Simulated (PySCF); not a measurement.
Give a PBE0-D3(BJ)/def2-SVP geometry of Cu2O4(CO2)- cluster complex, `O=C1[O][Cu-]([O][Cu]2[O][O]2)[O]1` [radical]. (Charge -1 and doublet state.)

```xyz
9
CCu2O6 angstrom
O     -4.306   -0.349    0.134
C     -3.099   -0.252    0.039
O     -2.223   -1.139    0.476
Cu    -0.766   -0.064   -0.142
O      1.022    0.073   -0.286
Cu     2.720    0.221   -0.405
O      4.520    0.604   -1.140
O      4.645    0.129    0.069
O     -2.454    0.759   -0.516
```

Any rigid rotation of these coordinates is as good. Atoms count from 1 in this order. The Cu–O distances run from 1.709 Å (O5–Cu6, drawn single) to 1.985 Å (Cu6–O8, drawn single), a spread of 0.276 Å. The 3-membered ring Cu6–O7–O8 has internal angles of 38.4° to 70.9°. Cu4 (copper bonded to 3 O) is planar (angles 145.9°, 145.7° and 68.5°, sum 360.0°, 0.00 Å off the plane of its three neighbours). C2 (carbon bonded to 3 O) is planar (angles 125.4°, 125.4° and 109.2°, sum 360.0°, 0.00 Å off the plane of its three neighbours).

Bonds between heavy atoms (Å): O1=C2 1.215, C2–O3 1.321, O3–Cu4 1.913, Cu4–O5 1.798, O5–Cu6 1.709, Cu6–O7 1.982, O7–O8 1.305, Cu4–O9 1.915, C2–O9 1.321, Cu6–O8 1.985.

Level of theory: PBE0-D3(BJ)/def2-SVP geometry optimisation, gas phase in PySCF 2.14.0.

Point group: C2 (every atom within 0.08 Å of its image). Whether it is a minimum is left open (no frequencies). ⟨S²⟩ = 1.684 (exact for a doublet: 0.75).

On Arm Neoverse V1, one thread (shared host), this took 8.4 min wall and 0.87 GiB of memory at its peak. This is the geometry optimisation.
